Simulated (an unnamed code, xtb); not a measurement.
Bond length: GFN2-xTB against PBE0 for 8 species with Cl–Si bonds (Å; each level at its own relaxed geometries; xtb for GFN2-xTB; the unnamed code for the rest; where no basis is named, def2-TZVP; DFT functionals carry a dispersion term only where D3 is named).

```csv
species,quantity,GFN2-xTB
"ClH5O2Si2 (SMILES O[SiH2]O[SiH2]Cl), singlet",mean Cl–Si bond,2.012
"Cl2H4OSi2 (SMILES O[Si]([SiH3])(Cl)Cl), singlet",mean Cl–Si bond,2.040
"CH6Cl2Si2 (SMILES [SiH3]C[SiH](Cl)Cl), singlet",mean Cl–Si bond,2.022
"CH2Cl2Si, C=[Si](Cl)Cl (C2v), singlet",mean Cl–Si bond,2.003
"CH4Cl2Si (SMILES C[SiH](Cl)Cl), singlet",mean Cl–Si bond,2.021
"C2H8Cl2Si2 (SMILES CC[Si]([SiH3])(Cl)Cl), singlet",mean Cl–Si bond,2.045
"C2H6Cl2Si (SMILES ClCC[SiH2]Cl), singlet",mean Cl–Si bond,2.012
"CH7ClSi2 (SMILES C[Si@H]([SiH3])Cl), singlet",mean Cl–Si bond,2.043
```

Problem. Predict the sign and size of the difference between GFN2-xTB and PBE0 for these rows.

Solution. Over these rows GFN2-xTB lies above PBE0 in 0 and below it in 8. Mean signed difference -0.029 Å (median -0.029), mean absolute 0.029 Å. Range: -0.050 (ClH5O2Si2 (SMILES O[SiH2]O[SiH2]Cl), singlet) to -0.015 (CH2Cl2Si, C=[Si](Cl)Cl (C2v), singlet); nearest: CH2Cl2Si, C=[Si](Cl)Cl (C2v), singlet.

```
species                                                   quantity  GFN2-xTB    PBE   PBE0  GFN2-xTB − PBE0
-------------------------------------------------  ---------------  --------  -----  -----  ---------------
ClH5O2Si2 (SMILES O[SiH2]O[SiH2]Cl), singlet       mean Cl–Si bond     2.012  2.080  2.063           -0.050
Cl2H4OSi2 (SMILES O[Si]([SiH3])(Cl)Cl), singlet    mean Cl–Si bond     2.040  2.075  2.057           -0.016
CH6Cl2Si2 (SMILES [SiH3]C[SiH](Cl)Cl), singlet     mean Cl–Si bond     2.022  2.067  2.050           -0.028
CH2Cl2Si, C=[Si](Cl)Cl (C2v), singlet              mean Cl–Si bond     2.003  2.036  2.019           -0.015
CH4Cl2Si (SMILES C[SiH](Cl)Cl), singlet            mean Cl–Si bond     2.021  2.066  2.050           -0.029
C2H8Cl2Si2 (SMILES CC[Si]([SiH3])(Cl)Cl), singlet  mean Cl–Si bond     2.045  2.081  2.064           -0.018
C2H6Cl2Si (SMILES ClCC[SiH2]Cl), singlet           mean Cl–Si bond     2.012  2.075  2.060           -0.048
CH7ClSi2 (SMILES C[Si@H]([SiH3])Cl), singlet       mean Cl–Si bond     2.043  2.089  2.073           -0.030
```

PBE0 is itself an approximate functional, so these are differences between two approximations. How the rows were picked: each rests on the lowest structure that PBE0 found for a species, here main-group singlets alone whose bonds of this kind lie within 0.06 Å of each other, and only if it has the bonds drawn (isomer and cluster sets apart). 43 such values of this class stand on points that pass the checks (modes over 15 cm⁻¹, clear bonding, no singlet with degenerate open orbitals and, where defined, T1 under 0.022 for singlets or 0.03 for open shells and <S²> within 0.1 of the pure value); species with a large T1 in CCSD(T) are not taken. For 25 of them GFN2-xTB reaches like points (same bonds, angles within 12°, torsions within 30°, angle sums at three-coordinate atoms within 8°) that pass too; the other 18 are left out, so the spread may be understated. These 8, one a species, are a random draw from those not tabulated elsewhere. Differences are taken before rounding.
